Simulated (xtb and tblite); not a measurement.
Internal rotation in SMILES C[Si](C)(C)CCB(O)O (C₅H₁₅BO₂Si), singlet. Scanned: dihedral Si2–C5–C6–B7 and dihedral C5–C6–B7–O8; all other coordinates were relaxed at GFN2-xTB. Points at φ and −φ are mirror images. Heavy atoms are numbered in the order of the SMILES C[Si](C)(C)CCB(O)O, hydrogens after them in the order of the atoms that carry them; the mirror image has the same energies with the sign of each dihedral reversed.

Computed with xtb and tblite with GFN2-xTB.

Energy in kJ/mol above the lowest grid point; x is the dihedral Si2–C5–C6–B7 (°), y the dihedral C5–C6–B7–O8 (°).

```
|592199912951|
|583069933752|
|683059735753|
|695159626863|
|796389715974|
|697399824974|
|695299925964|
|794289937964|
|795179836974|
|686269515963|
|575379503863|
|573399603852|
```
Scale: ten equal steps from 0.0 (start of '0') to 16.3 (end of '9'), in the order '0123456789'; x runs from -150 to 180, y from -150 (bottom) to 180 (top).

Values above 16 kJ/mol are shown as the top step.

List the wells on the grid and the pass between the two lowest.

Points that lie below all their neighbours on the grid: x = -60, y = 120 (0.0 kJ/mol); x = 60, y = -120 (0.0 kJ/mol); x = 180, y = 180 (3.0 kJ/mol); x = -60, y = -60 (3.2 kJ/mol); x = 60, y = 60 (3.2 kJ/mol); x = 180, y = 0 (7.2 kJ/mol). The lowest path on the grid from the first to the second passes x = -120, y = -120 at 11.6 kJ/mol.
